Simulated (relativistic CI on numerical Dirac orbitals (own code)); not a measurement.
# Inner-shell lines of Fl XCIII

Method of calculation: Dirac-Coulomb-Breit CI, separate exchange-only KLI orbitals for each configuration, a model potential for QED, unscaled Slater integrals (own radial code, finite nucleus).

CI space (outside the closed core 1s2 2p6 3s2 3p6): 2s2 3d4, 2s 3d4 4p. Levels of other configurations are missing.

The table holds the strongest lines. The upper levels have an inner-shell vacancy. Auger decay, open to those above the ionisation limit, is not computed, and radiative decays to configurations outside the model are missing too. Absolute energies can be off by a few tenths of a per cent, so close lines can change order. LS names give the leading component, which can be well under half, for lower levels too. Brackets number the levels in order of energy.

```tsv
E (eV)	Upper	Lower	A (s⁻¹)	gA (s⁻¹)
40290.5	2s 3d4 4p 3G°_5 [39]	2s2 3d4 1G_4 [3]	1.24e+15	1.36e+16
40303.3	2s 3d4 4p 3I°_7 [58]	2s2 3d4 1I_6 [11]	1.24e+15	1.85e+16
40303.7	2s 3d4 4p 3H°_6 [57]	2s2 3d4 3H_5 [9]	1.07e+15	1.40e+16
40305.5	2s 3d4 4p 5F°_5 [54]	2s2 3d4 3H_4 [8]	1.05e+15	1.15e+16
40308.5	2s 3d4 4p 3G°_5 [92]	2s2 3d4 3F_4 [17]	1.23e+15	1.36e+16
40308.6	2s 3d4 4p 3H°_5 [68]	2s2 3d4 3G_4 [13]	1.05e+15	1.16e+16
40313.8	2s 3d4 4p 3H°_6 [64]	2s2 3d4 1I_6 [11]	6.61e+14	8.60e+15
40315.5	2s 3d4 4p 3F°_3 [99]	2s2 3d4 1D_2 [18]	1.24e+15	8.67e+15
40321.1	2s 3d4 4p 3H°_6 [111]	2s2 3d4 3G_5 [23]	8.46e+14	1.10e+16
40321.8	2s 3d4 4p 3I°_7 [110]	2s2 3d4 3H_6 [22]	1.24e+15	1.86e+16
40324.5	2s 3d4 4p 5F°_5 [108]	2s2 3d4 5D_4 [20]	1.11e+15	1.22e+16
40328.6	2s 3d4 4p 3G°_5 [136]	2s2 3d4 1G_4 [28]	1.23e+15	1.35e+16
40330.1	2s 3d4 4p 5D°_4 [112]	2s2 3d4 5D_3 [21]	9.65e+14	8.68e+15
40331.0	2s 3d4 4p 3F°_4 [123]	2s2 3d4 3D_3 [26]	1.13e+15	1.02e+16
40336.9	2s 3d4 4p 3D°_3 [97]	2s2 3d4 3F_4 [17]	1.23e+15	8.63e+15
40343.5	2s 3d4 4p 1H°_5 [83]	2s2 3d4 1I_6 [11]	9.69e+14	1.07e+16
40345.7	2s 3d4 4p 3G°_5 [183]	2s2 3d4 3F_4 [32]	1.24e+15	1.37e+16
40352.3	2s 3d4 4p 3D°_3 [185]	2s2 3d4 3P_2 [33]	1.24e+15	8.68e+15
40360.1	2s 3d4 4p 3F°_4 [129]	2s2 3d4 3G_5 [23]	1.05e+15	9.47e+15
40373.8	2s 3d4 4p 3D°_3 [187]	2s2 3d4 3F_4 [32]	1.25e+15	8.74e+15
```

Cost: the calculation behind this took 0.45 s on one thread (processor not recorded).
